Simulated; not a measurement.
Ionisation of the radium ion Ra+, [Rn] 7s1, to [Rn] as the strength of local exchange is varied. All-electron calculation, non-relativistic Kohn-Sham, Slater X-alpha exchange (alpha = 2/3 is LDA exchange), no correlation, spin-polarised, spherical densities, point nucleus; open shells are filled with parallel spins first (spin-orbit coupling, left out, can overturn this in heavy ions); relativity is left out, which matters for an element this heavy. Program: a radial shooting solver on a logarithmic mesh with Libxc functionals.

alpha	E(Ra+) (hartree)	exchange (hartree)	IE (eV)	-e of the level emptied (eV)	<r> of it (bohr)
0.622	-23053.4565	-360.0024	8.636	6.620 (7s)	4.836
0.667	-23079.5161	-386.4752	8.858	6.854 (7s)	4.776
0.7	-23098.6448	-405.9252	9.022	7.027 (7s)	4.734
0.718	-23109.0852	-416.5473	9.112	7.123 (7s)	4.711
0.794	-23153.2177	-461.4978	9.498	7.533 (7s)	4.618
0.935	-23235.3128	-545.3274	10.233	8.320 (7s)	4.456

NIST Atomic Spectra Database: 10.147 eV (measured). The Delta-SCF value meets it near alpha = 0.92. Relativity is left out here, which matters for elements this heavy.

Timing: 12 timed runs behind this took 0.31 to 0.36 s of wall time each (median 0.33 s), on one thread (processor not recorded).
